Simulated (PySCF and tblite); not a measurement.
The numbers below are computed, except where a source is named.
## Barrier and rate of a pyramidal inversion

System: C₅H₁₃NSi, numbered as in [CH3:1][N:2]1[CH2:3][CH2:4][SiH2:5][CH2:6][CH2:7]1.

Motion: pyramidal inversion at N2. Level: CAM-B3LYP/pcSseg-1 + D3(BJ) on GFN2-xTB stationary points, with GFN2-xTB thermal terms. Rate constants are transition-state-theory values, counting equivalent paths, without tunnelling. Programs: tblite and PySCF.

| point | symmetry | E(GFN2) kcal/mol | E(DFT) kcal/mol | ZPE change kcal/mol | lowest mode cm⁻¹ | dipole D |
| --- | --- | --- | --- | --- | --- | --- |
| start | Cs | 0.0 | 0.0 | 0.00 | 92 | 0.53 |
| saddle | C1 | 5.8 | 4.5 | -1.14 | 225i | 0.84 |
| end | Cs | 1.1 | -1.2 | -0.27 | 91 | 0.72 |

- Electronic barrier: 4.5 kcal/mol
- Barrier with zero-point energy: 3.3 kcal/mol
- ΔH‡ (298 K): 3.3 kcal/mol
- ΔS‡ (298 K, symmetry apart): 0.4 cal/(mol K)
- Paths: 2 equivalent paths
- End point: a different minimum
- Mean lifetime of the start against this motion at 298 K: 17 ps
- Cost: 2.2 min on 1 thread of Arm Neoverse V1, shared host (rough), peak memory 1 GiB, launched as `OMP_NUM_THREADS=1 python ens_run.py task.json out`

```tsv
T/K	ΔG‡ kcal/mol	k s⁻¹	ΔG kcal/mol	k back s⁻¹
150	3.2	1.3×10⁸	-1.6	7.5×10⁵
200	3.2	2.8×10⁹	-1.6	5.4×10⁷
250	3.2	1.8×10¹⁰	-1.6	7.3×10⁸
298	3.2	6×10¹⁰	-1.6	3.9×10⁹
350	3.2	1.5×10¹¹	-1.6	1.4×10¹⁰
400	3.2	3×10¹¹	-1.7	3.6×10¹⁰
500	3.3	7.5×10¹¹	-1.7	1.3×10¹¹
```

ΔG and ΔG‡ leave out symmetry numbers and mirror images; rates count paths: 2 out, 2 back.
